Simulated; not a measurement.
All-electron atom: Sr+ in [Kr] 5s1. Calculated with a radial shooting solver on a logarithmic mesh with Libxc functionals: Dirac Kohn-Sham, PBEsol, spin-unpolarised, spherical densities, finite nucleus; Fermi nuclear charge, rms radius 4.224 fm.

Normalised radial functions P(r) = r R(r) (large component), r in bohr:

| r | 3d3/2 | 4p1/2 | 4p3/2 |
|---|---|---|---|
| 0.003147 | 0.0000 | 0.0034 | 0.0021 |
| 0.004198 | 0.0001 | 0.0053 | 0.0036 |
| 0.005644 | 0.0002 | 0.0086 | 0.0063 |
| 0.007527 | 0.0005 | 0.0138 | 0.0107 |
| 0.01004 | 0.0011 | 0.0222 | 0.0181 |
| 0.0135 | 0.0025 | 0.0358 | 0.0304 |
| 0.018 | 0.0054 | 0.0563 | 0.0493 |
| 0.02401 | 0.0117 | 0.0863 | 0.0778 |
| 0.03228 | 0.0253 | 0.1292 | 0.1192 |
| 0.04306 | 0.0522 | 0.1816 | 0.1708 |
| 0.05789 | 0.1057 | 0.2382 | 0.2285 |
| 0.07721 | 0.2004 | 0.2765 | 0.2706 |
| 0.103 | 0.3575 | 0.2661 | 0.2674 |
| 0.1385 | 0.5985 | 0.1670 | 0.1782 |
| 0.1847 | 0.8974 | -0.0283 | -0.0085 |
| 0.2463 | 1.1991 | -0.2708 | -0.2496 |
| 0.3311 | 1.3999 | -0.4375 | -0.4269 |
| 0.4417 | 1.3820 | -0.3726 | -0.3826 |
| 0.5891 | 1.1345 | -0.0403 | -0.0706 |
| 0.792 | 0.7413 | 0.4441 | 0.4064 |
| 1.056 | 0.3791 | 0.8119 | 0.7855 |
| 1.409 | 0.1418 | 0.8917 | 0.8873 |
| 1.894 | 0.0340 | 0.6804 | 0.6940 |
| 2.526 | 0.0050 | 0.3721 | 0.3895 |
| 3.37 | 0.0004 | 0.1417 | 0.1530 |
| 4.53 | 0.0000 | 0.0335 | 0.0376 |
| 6.042 | 0.0000 | 0.0045 | 0.0054 |
| 8.059 | 0.0000 | 0.0003 | 0.0004 |
| 10.84 | 0.0000 | 0.0000 | 0.0000 |

3d3/2: eigenvalue -135.46 eV, 0 radial nodes, <r> = 0.496 bohr, 90 % of the charge inside 0.805 bohr. 4p1/2: eigenvalue -29.905 eV, 2 radial nodes at r = 0.178, 0.605 bohr, <r> = 1.54 bohr, 90 % of the charge inside 2.30 bohr. 4p3/2: eigenvalue -28.731 eV, 2 radial nodes at r = 0.183, 0.617 bohr, <r> = 1.57 bohr, 90 % of the charge inside 2.35 bohr.

Cost: the run behind this took 0.14 s on one thread (processor not recorded).
